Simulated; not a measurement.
All-electron atom: Pt2+ in [Xe] 4f14 5d6 6s2 (not the ground configuration). Method: scalar-relativistic Kohn-Sham, r2SCAN, spin-polarised, spherical densities, finite nucleus; open shells are filled with parallel spins first (spin-orbit coupling, left out, can overturn this in heavy ions); meta-GGA in the generalised Kohn-Sham scheme; Fermi nuclear charge, rms radius 5.427 fm; computed with a radial shooting solver on a logarithmic mesh with Libxc functionals.

Unscreened Slater integrals over Kohn-Sham orbitals (hartree). They are taken over the spin-up orbitals. Empty in this configuration: 6p.

F0(6s,6s): 0.38512
F0(6s,5d): 0.44907
G2(6s,5d): 0.10618
F0(6s,5p): 0.47267
G1(6s,5p): 0.040075
F0(6s,6p): 0.34077
G1(6s,6p): 0.21236
F0(5d,5d): 0.61433
F2(5d,5d): 0.32156
F4(5d,5d): 0.21393
F0(5d,5p): 0.69413
F2(5d,5p): 0.34717
G1(5d,5p): 0.41916
G3(5d,5p): 0.26017
F0(5d,6p): 0.37788
F2(5d,6p): 0.13044
G1(5d,6p): 0.057047
G3(5d,6p): 0.047992
F0(5p,5p): 0.82266
F2(5p,5p): 0.44464
F0(5p,6p): 0.39220
F2(5p,6p): 0.098685
G0(5p,6p): 0.018438
G2(5p,6p): 0.025124
F0(6p,6p): 0.31137
F2(6p,6p): 0.16983

Derived for the open shells (J is the average intra-shell exchange parameter used in DFT+U). 5d: Racah B = F2/49 - 5 F4/441 = 0.004137 hartree, C = 35 F4/441 = 0.01698 hartree, C/B = 4.10, F4/F2 = 0.665, J = (F2 + F4)/14 = 0.03825 hartree.

The run behind this took 0.28 s (wall time) on one thread (processor not recorded).
